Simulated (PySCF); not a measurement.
A series of related molecules.

All values: CAM-B3LYP/def2-SVPD (PySCF) at PBE0-D3(BJ)/def2-SVP geometries, gas phase, one conformer each. Core orbitals are frozen in the response; Δα² is half the sum of the squared differences of the principal polarisabilities. The calculation is non-relativistic, for germanium and bromine too.

(1) Rank by mean static polarisability, lowest first.
A. `F[P](F)[GeH3]`
B. `FP(F)Br`
C. `FP(F)[SiH3]`
D. `FP(F)F`
E. `C[Si](C)(C)P(F)F`
F. `P(F)(F)P`

(2) Rank by vertical ionisation energy (ΔSCF), highest first.
A. `FP(F)F`
B. `FP(F)Br`
C. `[P]([GeH3])(F)F`
D. `C[Si](C)(C)P(F)F`

(3) Rank by HOMO energy, highest first.
A. `FP(F)P`
B. `FP(F)Br`
C. `C[Si](C)(C)P(F)F`
D. `FP(F)F`

Results:

(1) D (3.84 Å³), B (7.17 Å³), F (8.16 Å³), C (8.39 Å³), A (9.01 Å³), E (13.22 Å³).

(2) A (12.53 eV), B (11.16 eV), C (9.66 eV), D (8.94 eV).

(3) C (-8.12 eV), A (-8.68 eV), B (-10.01 eV), D (-11.04 eV).

All values together:

| SMILES | formula | μ (D) | HOMO (eV) | LUMO (eV) | α (Å³) | Δα (Å³) | electrons | α per electron (Å³) | ΔSCF removal energy (eV) |
| --- | --- | --- | --- | --- | --- | --- | --- | --- | --- |
| FP(F)P | F2H2P2 | 2.09 | -8.68 | 0.22 | 8.16 | 3.53 | 50 | 0.163 | 9.69 |
| C[Si](C)(C)P(F)F | C3H9F2PSi | 2.98 | -8.12 | 0.38 | 13.22 | 1.72 | 74 | 0.179 | 8.94 |
| FP(F)F | PF3 | 1.37 | -11.04 | 0.50 | 3.84 | 0.51 | 42 | 0.091 | 12.53 |
| FP(F)Br | BrF2P | 1.11 | -10.01 | -0.45 | 7.17 | 3.48 | 68 | 0.105 | 11.16 |
| F[P](F)[GeH3] | F2GeH3P | 1.87 | -8.68 | 0.13 | 9.01 | 3.39 | 68 | 0.132 | 9.66 |
| FP(F)[SiH3] | F2H3PSi | 1.95 | -8.75 | 0.08 | 8.39 | 2.86 | 50 | 0.168 | 9.76 |

Conformers: `[F:1][P:2]([F:3])[PH2:4]` with F1–P2–P4–H 174° and 81°.

Task: By how much does the ΔSCF value exceed −ε(HOMO) over the species that have both?

Result: By 0.82 to 1.49 eV, 1.08 eV on average, over 6 species.

Cost: 6 timed runs behind this (TDDFT CAM-B3LYP/def2-SVPD; inputs of 4 to 16 atoms) needed 6.2 s to 2 min of wall time each (median 20 s), on one thread of various AMD EPYC and Arm Neoverse processors. The hosts were shared, so the times are rough.
